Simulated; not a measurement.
Reaction (redistribution): `C=N[SiH](C)Cl` + `C#C[SiH2]S` → `C#C[SiH](C)Cl` + `C=N[SiH2]S`

Calculated with an electronic-structure code (gas phase, PBE0-D4/def2-TZVP geometries, no zero-point term in ΔE). CBS: MP2 limit from def2 TZ/QZ plus the TZ coupled-cluster correction, frozen cores. Each species was taken in one conformer, which may not be the lowest.

`C=N[SiH](C)Cl`:

Cartesian coordinates in Å:
```
C -1.221 -0.647 -1.730
N -0.103 -0.574 -1.161
Si 0.429 0.616 -0.028
C 0.890 -0.213 1.561
Cl -1.045 2.026 0.351
H -1.429 -1.464 -2.431
H -2.036 0.074 -1.572
H 1.561 1.339 -0.649
H 1.269 0.516 2.280
H 1.663 -0.963 1.379
H 0.021 -0.710 1.999
```

`C#C[SiH2]S`:

```xyz
8

C     1.058    1.423   -1.557
C     0.409    0.810   -0.747
Si   -0.566   -0.120    0.474
S     0.472   -1.963    0.762
H     1.632    1.965   -2.273
H    -1.935   -0.346   -0.052
H    -0.652    0.656    1.735
H    -0.417   -2.425    1.659
```

`C#C[SiH](C)Cl`:

Cartesian coordinates in Å:
```
C -1.193 -0.872 2.162
C -0.652 -0.762 1.090
Si 0.144 -0.566 -0.536
C 0.495 1.220 -0.882
Cl 1.908 -1.626 -0.522
H -1.668 -0.973 3.112
H -0.724 -1.178 -1.567
H 0.983 1.332 -1.852
H 1.147 1.637 -0.113
H -0.439 1.788 -0.892
```

`C=N[SiH2]S`:

Cartesian coordinates in Å:
```
C -1.247 0.108 1.295
N -0.050 0.083 0.911
Si 0.457 0.342 -0.732
S 1.360 -1.424 -1.503
H -2.107 0.301 0.634
H -1.494 -0.070 2.348
H 1.412 1.474 -0.705
H -0.676 0.622 -1.660
H 2.346 -1.435 -0.589
```

| level | ΔE (kJ/mol) |
| --- | --- |
| HF/CBS(def2) | 8.2 |
| CCSD/CBS(def2) | 9.6 |

(1) What does CCSD(T)/CBS give? (An estimate is asked.)

Largest T1 diagnostic among the species: 0.013.

Answers

(1) The program gave: +9.6 kJ/mol. The listed levels differ from it by -1.4, 0.0 kJ/mol.

CCSD(T)/CBS has its own doubt, a few kJ/mol and more with outer-core shells, so smaller differences from it don't rank the levels.

Wall times of runs on species here (8 to 11 atoms): PBE0-D4/def2-TZVP relaxation (4 runs), 15 to 29 s each; PBE0-D4/def2-TZVP vibrational analysis (3 runs), 96 s to 2 min each. They ran on 2 to 4 threads of various Arm Neoverse and Intel Xeon processors (where recorded). Some hosts were shared, so the times are rough. The program was a development build.
